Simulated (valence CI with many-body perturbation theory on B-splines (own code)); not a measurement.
## Forbidden lines of Cm15+

Computed by relativistic CI+MBPT: three valence electrons over a frozen Dirac-Fock core [Xe] 4f14 5d10, a basis of 7 s, 7 p, 7 d, 7 f, 4 g, 2 h functions for each j, with the one-electron correlation potential Σ1, the two-electron term Σ2, the three-electron term Σ3, Breit, model QED; selected CI, second order for the rest, scaled by the run's own slope (own B-spline code, finite nucleus).

No measured levels were compared; by estimate terms of the open shell hold to a few per cent of their energy, and close levels can change places; configurations with another count of f electrons can be misplaced by thousands of cm⁻¹. The lowest computed level is not the ground level that NIST lists (2F°5/2, for many ions itself from theory).

Lines 1 to 40 of 40 in falling wavelength, among levels below 768040 cm⁻¹, chosen from the decays that carry over 1 % of a level's rate. Wavelengths and rates use the calculated energies, so an error of 5000 cm⁻¹ moves a line at 11710 Å by 59 % and its rate by three times that or more. Electric multipoles are in the length gauge, E1 and E2 with the static RPA response of the core. S is in atomic units (e²a₀⁴ for E2 and M2, e²a₀⁶ for E3), for M1 in squared Bohr magnetons. Weak lines are less certain than strong ones. Lines between different terms over intervals too small for the method are left out, as are lines whose strength nearly cancels.

Levels are named by their leading jj configuration (3d3/2^4 stands for four electrons in 3d with j = 3/2), which in mixed levels can hold well under half, so a name can repeat and another be missing. Letters in brackets count levels of one name in rising energy.

| λ vac (Å) | Upper | Lower | Type | A (s⁻¹) | S (a.u.) |
| --- | --- | --- | --- | --- | --- |
| 11710 | (5f5/2 5f7/2 6s) J=13/2 | (5f5/2 5f7/2 6s) J=11/2 [b] | M1 | 2.05e+00 | 1.71e+00 |
| 10030 | (5f7/2^2 6s) J=13/2 | (5f5/2 5f7/2 6s) J=11/2 [a] | M1 | 2.81e+01 | 1.47e+01 |
| 9562 | (5f5/2 5f7/2 6s) J=11/2 [a] | (5f5/2^2 6s) J=9/2 | M1 | 4.51e+01 | 1.76e+01 |
| 8978 | (5f7/2^2 6s) J=11/2 | (5f5/2 5f7/2 6s) J=11/2 [b] | M1 | 8.71e+00 | 2.80e+00 |
| 8070 | (5f5/2 5f7/2 6s) J=11/2 [b] | (5f5/2 5f7/2 6s) J=9/2 [b] | M1 | 1.17e+01 | 2.74e+00 |
| 6879 | (5f5/2 5f7/2 6s) J=11/2 [b] | (5f7/2^2 6s) J=13/2 | M1 | 5.87e+00 | 8.50e-01 |
| 6274 | (5f5/2 5f7/2^2) J=17/2 | (5f5/2^2 5f7/2) J=15/2 | M1 | 2.56e+01 | 4.22e+00 |
| 6098 | (5f7/2 6s^2) J=7/2 | (5f5/2 6s^2) J=5/2 | M1 | 5.12e+01 | 3.44e+00 |
| 5484 | (5f5/2 5f7/2 6s) J=11/2 [b] | (5f5/2 5f7/2 6s) J=9/2 [a] | M1 | 1.14e+01 | 8.33e-01 |
| 4334 | (5f5/2 5f7/2 6s) J=13/2 | (5f7/2^2 6s) J=13/2 | M1 | 2.30e+01 | 9.73e-01 |
| 4250 | (5f7/2^2 6s) J=11/2 | (5f5/2 5f7/2 6s) J=9/2 [b] | M1 | 4.59e+01 | 1.57e+00 |
| 3425 | (5f5/2 5f7/2 6s) J=11/2 [a] | (5f7/2 6s 6p1/2) J=9/2 | M1 | 5.30e+00 | 9.47e-02 |
| 3404 | (5f7/2^2 6s) J=11/2 | (5f5/2 5f7/2 6s) J=9/2 [a] | M1 | 3.44e+01 | 6.04e-01 |
| 3270 | (5f5/2 5f7/2^2) J=17/2 | (5f5/2 5f7/2^2) J=15/2 | M1 | 1.76e+01 | 4.10e-01 |
| 3027 | (5f5/2 5f7/2 6s) J=13/2 | (5f5/2 5f7/2 6s) J=11/2 [a] | M1 | 5.01e+01 | 7.20e-01 |
| 2806 | (5f7/2^2 6s) J=11/2 | (5f5/2 5f7/2 6s) J=11/2 [a] | M1 | 9.92e+00 | 9.75e-02 |
| 2576 | (5f5/2 6s^2) J=5/2 | (6s^2 6p1/2) J=1/2 | E2 | 1.85e+00 | 1.12e+00 |
| 2553 | (5f7/2^2 6s) J=13/2 | (5f7/2 6s 6p1/2) J=9/2 | E2 | 5.16e-01 | 7.00e-01 |
| 2170 | (5f5/2 5f7/2 6s) J=11/2 [b] | (5f7/2 6s 6p1/2) J=7/2 [b] | E2 | 1.57e+00 | 8.11e-01 |
| 2169 | (5f7/2^2 6s) J=11/2 | (5f5/2^2 6s) J=9/2 | M1 | 1.72e+01 | 7.80e-02 |
| 2040 | (5f5/2 5f7/2^2) J=17/2 | (5f7/2^2 6p1/2) J=13/2 | E2 | 2.15e+00 | 1.22e+00 |
| 1862 | (5f5/2 5f7/2 6s) J=11/2 [b] | (5f7/2 6s 6p1/2) J=9/2 | M1 | 6.87e-01 | 1.97e-03 |
| 1748 | (5f7/2^2 6s) J=11/2 | (5f7/2 6s 6p1/2) J=7/2 [b] | E2 | 1.78e+00 | 3.11e-01 |
| 1607 | (5f5/2 5f7/2 6s) J=13/2 | (5f7/2 6s 6p1/2) J=9/2 | E2 | 6.92e+00 | 9.26e-01 |
| 1560 | (5f5/2 5f7/2^2) J=17/2 | (5f5/2 5f7/2 6p1/2) J=13/2 | E2 | 5.37e+00 | 7.96e-01 |
| 1547 | (5f5/2 5f7/2 6s) J=11/2 [b] | (5f7/2 6s 6p1/2) J=7/2 [a] | E2 | 1.48e+00 | 1.41e-01 |
| 1378 | (5f5/2 5f7/2 6s) J=11/2 [b] | (5f5/2 6s 6p1/2) J=7/2 | E2 | 1.30e+00 | 6.92e-02 |
| 1320 | (5f7/2^2 6s) J=11/2 | (5f7/2 6s 6p1/2) J=7/2 [a] | E2 | 2.53e+00 | 1.08e-01 |
| 1195 | (5f7/2^2 6s) J=11/2 | (5f5/2 6s 6p1/2) J=7/2 | E2 | 1.88e+00 | 4.90e-02 |
| 792.3 | (6s^2 6p3/2) J=3/2 | (5f7/2 6s^2) J=7/2 | E2 | 1.76e+03 | 1.97e+00 |
| 791.0 | (5f7/2 6s 6p3/2) J=11/2 | (5f7/2^2 6s) J=13/2 | E2 | 9.58e+02 | 3.18e+00 |
| 768.5 | (5f7/2 6s 6p3/2) J=11/2 | (5f5/2 5f7/2 6s) J=9/2 [a] | M1 | 1.35e+03 | 2.73e-01 |
| 680.9 | (5f7/2 6s 6p3/2) J=11/2 | (5f5/2^2 6s) J=9/2 | M1 | 7.94e+02 | 1.12e-01 |
| 633.0 | (5f7/2 6s 6p3/2) J=11/2 | (5f7/2 6s 6p1/2) J=7/2 [b] | E2 | 9.04e+02 | 9.84e-01 |
| 603.9 | (5f7/2 6s 6p3/2) J=11/2 | (5f7/2 6s 6p1/2) J=9/2 | M1 | 4.30e+04 | 4.22e+00 |
| 603.9 | (5f7/2 6s 6p3/2) J=11/2 | (5f7/2 6s 6p1/2) J=9/2 | E2 | 2.73e+03 | 2.35e+00 |
| 566.5 | (5f7/2 6s 6p3/2) J=11/2 | (5f7/2 6s 6p1/2) J=7/2 [a] | E2 | 5.92e+03 | 3.70e+00 |
| 551.2 | (6s^2 6p3/2) J=3/2 | (6s^2 6p1/2) J=1/2 | M1 | 5.15e+04 | 1.28e+00 |
| 551.2 | (6s^2 6p3/2) J=3/2 | (6s^2 6p1/2) J=1/2 | E2 | 1.26e+04 | 2.29e+00 |
| 542.2 | (5f7/2 6s 6p3/2) J=11/2 | (5f5/2 6s 6p1/2) J=7/2 | E2 | 8.79e+02 | 4.41e-01 |

Timing: the calculation behind this took 2.3 min on one thread of Intel Xeon at 2.3 GHz. The host was shared with other jobs.
